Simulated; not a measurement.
Results of a calculation; reference values are marked as such.
At23+, 62 electrons, occupied as [Kr] 4d10 4f14 5s2. Code: a radial shooting solver on a logarithmic mesh with Libxc functionals. Model: scalar-relativistic Kohn-Sham, PBE, spin-unpolarised, spherical densities, point nucleus.

Normalised radial functions P(r) = r R(r), r in bohr:

```
   r/bohr * 3p (the largest magnitude, 2.67, reaches the edge; | marks zero)
 0.001298                             *
 0.001475                             *
  0.00169                             *
 0.001921                             *
 0.002183                             |*
 0.002481                             |*
 0.002842                             |*
  0.00323                             |*
 0.003672                             |*
 0.004207                             | *
 0.004781                             | *
 0.005434                             | *
 0.006225                             |  *
 0.007075                             |  *
 0.008042                             |   *
 0.009213                             |    *
  0.01047                             |     *
   0.0119                             |      *
  0.01363                             |       *
   0.0155                             |         *
  0.01761                             |          *
  0.02018                             |            *
  0.02293                             |             *
  0.02607                             |              *
  0.02986                             |               *
  0.03394                             |               *
  0.03858                             |               *
  0.04384                             |              *
  0.05023                             |           *
  0.05709                             |        *
  0.06489                             |   *
  0.07434                           * |
  0.08449                     *       |
  0.09603               *             |
     0.11         *                   |
    0.125     *                       |
   0.1421  *                          |
   0.1628  *                          |
   0.1851    *                        |
   0.2103       *                     |
    0.241            *                |
   0.2739                 *           |
   0.3113                     *       |
   0.3566                         *   |
   0.4053                           * |
   0.4606                            *|
   0.5278                             *
   0.5998                             *
   0.6817                             *
   0.7748                             *
   0.8877                             *
    1.009                             *
    1.147                             *
    1.314                             *
    1.493                             *
    1.697                             *
    1.944                             *
     2.21                             *
```

3p: eigenvalue -4072.9 eV, 1 radial node at r = 0.0714 bohr, <r> = 0.168 bohr, 90 % of the charge inside 0.252 bohr.

Cost: the calculation behind this took 0.14 s of wall time on one thread (processor not recorded).
